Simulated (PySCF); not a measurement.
Compound: C5H13NOSi2.
Atom-mapped SMILES: `[CH3:1][C:2]([CH3:3])([CH3:4])[Si@@H:5]([C:6]#[N:7])[O:8][SiH3:9]` (hydrogens: H10, H11, H12 on C1; H13, H14, H15 on C3; H16, H17, H18 on C4; H19 on Si5; H20, H21, H22 on Si9)

Structure used (PBE0-D3(BJ)/def2-SVP), in Å, numbered top down from 1:
```xyz
22
C5H13NOSi2 angstrom
C     -2.1559   -0.5829    0.9350
C     -0.9015   -0.0974    0.2026
C     -1.2408    1.0816   -0.7155
C     -0.2822   -1.2397   -0.6080
Si     0.3458    0.4975    1.4816
C      0.7178   -0.9489    2.6106
N      0.9393   -1.8793    3.2671
O      1.7698    0.9671    0.7997
Si     3.3010    0.5580    0.2953
H     -1.9412   -1.4327    1.6024
H     -2.6172    0.2153    1.5392
H     -2.9122   -0.9194    0.2049
H     -0.3478    1.4683   -1.2317
H     -1.6998    1.9163   -0.1613
H     -1.9615    0.7640   -1.4888
H     -1.0006   -1.5985   -1.3651
H      0.6249   -0.9178   -1.1439
H     -0.0160   -2.0985    0.0288
H     -0.1783    1.5975    2.3333
H      3.7324   -0.7091    0.9546
H      3.2918    0.3739   -1.1856
H      4.2298    1.6655    0.6549
```

Theory: PySCF 2.14.0, PBE0-D3(BJ)/def2-SVP geometry optimisation, gas phase.

Take the most abundant isotopes and a rigid rotor. The values belong to one conformer with, in the numbering `[CH3:1][C:2]([CH3:3])([CH3:4])[Si@@H:5]([C:6]#[N:7])[O:8][SiH3:9]`, C2–Si5–O8–Si9 -90°.

Problem. Give the principal moments of inertia and the rotational constants in MHz.

Solution. Ia = 365.34, Ib = 573.27, Ic = 765.56 u·Å²; 505379 MHz·u·Å²/I gives A = 1383, B = 881.6, C = 660.1 MHz.

Problem. Classify the top.

Solution. An asymmetric top: κ = (2 × 881.6 − 1383 − 660.1)/(1383 − 660.1) = -0.39.

Problem. Is it planar, by Δ = Ic − Ia − Ib?

Solution. Not planar: Δ = Ic − Ia − Ib = -173.05 u·Å². For a rigid frame Δ = −2 Σ m c², so Σ m c² = 86.52 u·Å² lies off the ab plane: 24.63 from hydrogen and 61.89 from heavier atoms. The atom farthest from that plane is 2.25 Å away.

Problem. Give the other two planar moments, Paa and Pbb, and the rms extents of the mass along the axes.

Solution. Paa = Σ m a² = (Ib + Ic − Ia)/2 = 486.74 and Pbb = Σ m b² = (Ia + Ic − Ib)/2 = 278.82 u·Å². With the mass M = 159.05 u, the rms extents √(P/M) along a, b and c are 1.75, 1.32, 0.74 Å.

Problem. Where do the levels up to J = 4 lie, in MHz?

Solution. Above 0(0,0):
J = 1: 1(0,1) 1542, 1(1,1) 2043, 1(1,0) 2265
J = 2: 2(0,2) 4567, 2(1,2) 4905, 2(1,1) 5570, 2(2,1) 7075, 2(2,0) 7134
J = 3: 3(0,3) 8980, 3(1,3) 9166, 3(1,2) 10484, 3(2,2) 11700, 3(2,1) 11970, 3(3,1) 14795, 3(3,0) 14805
J = 4: 4(0,4) 14711, 4(1,4) 14797, 4(1,3) 16943, 4(2,3) 17821, 4(2,2) 18526, 4(3,2) 21055, 4(3,1) 21123, 4(4,1) 25263, 4(4,0) 25264
Those of J = 1 are B + C, A + C and A + B.

Problem. Predict some low-J microwave lines.

Solution. The dipole components are |μa| = 0.84 D, |μb| = 3.23 D, |μc| = 0.29 D. The squared components, which scale the intensities, stand as 0.07 : 1.00 : 0.01 (a : b : c). Some lines, for components of 0.1 D or more:

| type | branch | J(Ka,Kc) | MHz | lower level (cm⁻¹) |
| --- | --- | --- | --- | --- |
| c | Q | 2(1,2) ← 2(0,2) | 339 | 0.152 |
| b | Q | 1(1,0) ← 1(0,1) | 723 | 0.051 |
| b | Q | 2(1,1) ← 2(0,2) | 1003 | 0.152 |
| c | Q | 2(2,1) ← 2(1,1) | 1505 | 0.186 |
| a | R | 1(0,1) ← 0(0,0) | 1542 | 0.000 |
| b | Q | 2(2,0) ← 2(1,1) | 1564 | 0.186 |
| b | R | 1(1,1) ← 0(0,0) | 2043 | 0.000 |
| b | R | 2(0,2) ← 1(1,1) | 2523 | 0.068 |
| b | Q | 3(2,2) ← 3(1,3) | 2534 | 0.306 |
| a | R | 2(0,2) ← 1(0,1) | 3025 | 0.051 |
| a | R | 2(1,1) ← 1(1,0) | 3305 | 0.076 |
| b | R | 3(1,2) ← 2(2,1) | 3409 | 0.236 |
| c | R | 2(1,1) ← 1(0,1) | 4028 | 0.051 |
| a | R | 3(1,3) ← 2(1,2) | 4260 | 0.164 |
| b | R | 3(1,3) ← 2(0,2) | 4599 | 0.152 |
| c | R | 2(2,0) ← 1(1,0) | 4869 | 0.076 |
| c | R | 2(2,1) ← 1(1,1) | 5031 | 0.068 |
| b | R | 2(2,0) ← 1(1,1) | 5090 | 0.068 |
| b | R | 3(2,2) ← 2(1,1) | 6130 | 0.186 |
| b | R | 3(2,1) ← 2(1,2) | 7065 | 0.164 |
| b | R | 3(3,1) ← 2(2,0) | 7662 | 0.238 |
| c | R | 3(3,0) ← 2(2,0) | 7672 | 0.238 |
| c | R | 3(3,1) ← 2(2,1) | 7720 | 0.236 |
| b | R | 3(3,0) ← 2(2,1) | 7730 | 0.236 |

Problem. Estimate the classical rotational partition function at 200 K, 298.15 K and 500 K.

Solution. Point group C1, symmetry number σ = 1; q = (√π/σ)·√((kT/h)³/(ABC)), k/h = 20836.6 MHz/K: 531000 at 200 K, 967000 at 298.15 K, 2100000 at 500 K.

Whether it is a minimum is left open (no frequencies). Constants of a rigid frame at the computed geometry: no zero-point averaging, no centrifugal distortion. A rigid rotor knows nothing of internal rotation, which can split or shift real lines. Quadrupole hyperfine structure (14N) is left out.

Run time: the PBE0-D3(BJ)/def2-SVP geometry optimisation behind this (22 atoms in its input) took 6.4 min (wall time) on one thread of AMD EPYC 9R14, with a peak memory of 0.9 GiB. The host was shared with other jobs.
